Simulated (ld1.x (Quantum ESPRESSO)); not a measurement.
**Rn (Z = 86): PAW pseudisation with revPBE, scalar-relativistic reference atom.**

* Element: Rn
* Generator: ld1.x (Quantum ESPRESSO) 7.5
* Type: PAW
* Functional: revPBE
* Relativity: scalar-relativistic
* Frozen core: [Xe] 4f14 5d10
* Valence charge: 8
* Reference configuration: 6s2 6p4 (charge +2)
* Partial waves: 6s (bound): rcut 1.35, rcutus 1.60 bohr; 6s channel at -2.15 Ry: rcut 1.35, rcutus 1.60 bohr; 6p (bound): rcut 1.60, rcutus 1.90 bohr; 6p channel at -1.45 Ry: rcut 1.60, rcutus 1.90 bohr; 6d channel at 0.2 Ry: rcut 2.25, rcutus 2.35 bohr
* Local potential: all-electron potential smoothed inside 1.45 bohr (lloc = -1)
* Core correction: Bessel-smoothed model core inside 1.35 bohr
* Augmentation charge: PSQ, inside the norm-conserving radii

All-electron outer shells of the reference configuration (revPBE, scalar-relativistic, ld1.x):

```
shell  level (eV)  outermost node (bohr)  outermost maximum (bohr)
   6s      -40.47                   0.90                      1.62
   6p      -24.90                   1.04                      1.98
```

Problem. Does the generator finish with these settings?

Solution. No. ld1.x (Quantum ESPRESSO) 7.5 stopped with "new_paw_hamiltonian: negative rho": the spherical valence density built from the smooth waves and the augmentation charge turned negative at some radius.

Timing: the run behind this lasted 0.15 s of wall time on one thread (processor not recorded).
